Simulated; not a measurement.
Species: Tc+. Configuration: [Ar] 3d10 4s2 4p5 4d5 5s1 5d1 (not the ground configuration). Calculated with a radial shooting solver on a logarithmic mesh with Libxc functionals: scalar-relativistic Kohn-Sham, AM05, spin-polarised, spherical densities, finite nucleus; open shells are filled with parallel spins first (spin-orbit coupling, left out, can overturn this in heavy ions); Fermi nuclear charge, rms radius 4.4112 fm.

Local quantities along the radius. ELF = 1/(1 + alpha^2) is the electron localisation function; alpha = (tau - tau_W)/tau_unif compares the Pauli kinetic energy density with that of the uniform gas (summed over spins). tau is taken from the large components.

```
   r/bohr * ELF (the largest magnitude, 0.999, reaches the edge; | marks zero)
 0.002507 |                                                      *
 0.003398 |                                                      *
 0.004605 |                                                      *
 0.006241 |                                                      *
 0.008527 |                                                      *
  0.01156 |                                                      *
  0.01566 |                                                     *
  0.02123 |                                                    *
    0.029 |                                            *
   0.0393 |                         *
  0.05326 |                *
  0.07218 |                           *
  0.09861 |                                        *
   0.1336 |                                      *
   0.1811 |                  *
   0.2455 |                     *
   0.3354 |                                        *
   0.4545 |                                       *
    0.616 |              *
   0.8348 |                    *
     1.14 |                                        *
    1.546 |                                 *
    2.095 |                   *
    2.839 |             *
    3.878 |    *
    5.256 |   *
    7.124 |  *
    9.655 |*
    13.19 *
```

On this mesh the ELF has minima near r = 0.053, 0.21, 0.72 bohr, which separate the shells, and maxima near 0.11 (0.77), 0.39 (0.78), 1.1 (0.75).

Self-consistent cycle (total energy in hartree, residual of the potential): 1: -4278.164342, 4e+00; 2: -4279.130061, 2e+00; 3: -4279.404189, 4e-01; 4: -4279.417496, 5e-02; 5: -4279.417544, 4e-03; 6: -4279.417353, 7e-03; 7: -4279.417368, 2e-04; 8: -4279.417369, 1e-04; 9: -4279.417369, 8e-06; 10: -4279.417369, 7e-07; 11: -4279.417369, 5e-07; 12: -4279.417369, 3e-08; 13: -4279.417369, 6e-09.

The run behind this needed 0.35 s on one thread of Intel Xeon Platinum 8259CL. The host was shared, so the time is rough.
